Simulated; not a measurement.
Values are calculated unless marked as measured or tabulated.
Ho3+, configuration [Kr] 4d10 4f10 5s1 5p6 5d1 (not the ground configuration). Code: a radial shooting solver on a logarithmic mesh with Libxc functionals. Model: scalar-relativistic Kohn-Sham, PBE, spin-unpolarised, spherical densities, finite nucleus; Fermi nuclear charge, rms radius 5.2022 fm.

Radial electron density D(r) = 4 pi r^2 rho(r):

| r (bohr) | D(r) (e/bohr) |
|---|---|
| 0.002934 | 25.16 |
| 0.003415 | 30.74 |
| 0.003976 | 37.15 |
| 0.004629 | 44.36 |
| 0.005388 | 52.21 |
| 0.006273 | 60.46 |
| 0.007303 | 68.69 |
| 0.00857 | 76.76 |
| 0.009977 | 83.19 |
| 0.01161 | 87.75 |
| 0.01352 | 89.94 |
| 0.01574 | 89.57 |
| 0.01832 | 87.02 |
| 0.02133 | 83.38 |
| 0.02483 | 80.34 |
| 0.02891 | 79.94 |
| 0.03366 | 83.80 |
| 0.03918 | 92.25 |
| 0.04562 | 103.6 |
| 0.0531 | 114.4 |
| 0.06182 | 120.0 |
| 0.07197 | 117.7 |
| 0.08378 | 108.3 |
| 0.09754 | 97.02 |
| 0.1136 | 90.95 |
| 0.1322 | 93.91 |
| 0.1539 | 102.5 |
| 0.1792 | 107.2 |
| 0.2086 | 99.67 |
| 0.2428 | 80.28 |
| 0.2827 | 59.35 |
| 0.3291 | 48.40 |
| 0.3831 | 50.01 |
| 0.446 | 56.12 |
| 0.5192 | 56.54 |
| 0.6044 | 48.09 |
| 0.7036 | 35.19 |
| 0.8191 | 23.92 |
| 0.9536 | 16.92 |
| 1.119 | 13.03 |
| 1.303 | 10.43 |
| 1.517 | 7.720 |
| 1.766 | 4.990 |
| 2.055 | 2.762 |
| 2.393 | 1.314 |
| 2.786 | 0.5483 |
| 3.243 | 0.2048 |
| 3.775 | 0.06843 |
| 4.395 | 0.01963 |
| 5.117 | 0.004502 |
| 5.957 | 0.0007638 |

D(r) has 4 maxima, at r = 0.0143, 0.0638, 0.178, 0.487 bohr, and minima at 0.0273, 0.116, 0.345 bohr, inside which lie 1.93, 11.10, 29.51 electrons.

The calculation behind this took 0.15 s of wall time on one thread (processor not recorded).
